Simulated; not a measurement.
Reactions of CH8OSi2, SMILES `OC[SiH2][SiH3]`.

Calculated with an electronic-structure code (gas phase, PBE0-D4/def2-TZVP geometries, no zero-point term in ΔE). CCSD(T)/CBS adds triple-zeta CCSD(T) − MP2 to the extrapolated MP2 energy (def2 sets, frozen cores). This one scheme is used for every species. For Ge outer-core shells are correlated without core-valence functions, which leaves a few kJ/mol of doubt a bond. Scalar relativity is left out up to krypton. One conformer a species, not always the lowest.

Task: Order these by ΔE at CCSD(T)/CBS, lowest first. (Estimate.)
A. `OC[SiH2][SiH3]` + `C=C(O)B[SiH3]` → `[SiH3]B[SiH2][SiH3]` + `C=C(O)CO`
B. `OC[SiH2][SiH3]` + `O=C(O)O` → `O=C(O)O[SiH2][SiH3]` + CH₃OH
C. `OC[SiH2][SiH3]` + `ClC1=NCO1` → `[SiH3]C1=NCO1` + `OC[SiH2]Cl`
D. `OC[SiH2][SiH3]` + `N=C(CN)CF` → `N[SiH2][SiH2]CO` + `CC(=N)CF`
E. `OC[SiH2][SiH3]` + `[NH2][AlH][OH]` → `[NH2][AlH][O][SiH2][SiH3]` + CH₃OH
F. `OC[SiH2][SiH3]` + `OC(S)O[SiH3]` → `OC[SiH2]S` + `OC([SiH3])O[SiH3]`
G. `OC[SiH2][SiH3]` + `[SiH3][SiH2][GeH3]` → `[SiH3][SiH2][GeH2][SiH2][SiH3]` + CH₃OH

Result: C (-150.3 kJ/mol), E (-124.7 kJ/mol), D (-112.1 kJ/mol), B (-100.4 kJ/mol), F (-82.4 kJ/mol), G (-54.5 kJ/mol), A (+20.4 kJ/mol).

Largest T1 diagnostic: 0.015, for `[SiH3]B[SiH2][SiH3]`.

Wall-clock times of runs on species here: PBE0-D4/def2-TZVP vibrational analysis (9 runs), 29 s to 3.1 min each. They ran on 2 to 4 threads of various AMD EPYC and Arm Neoverse processors (where recorded). Some shared hosts; development build.
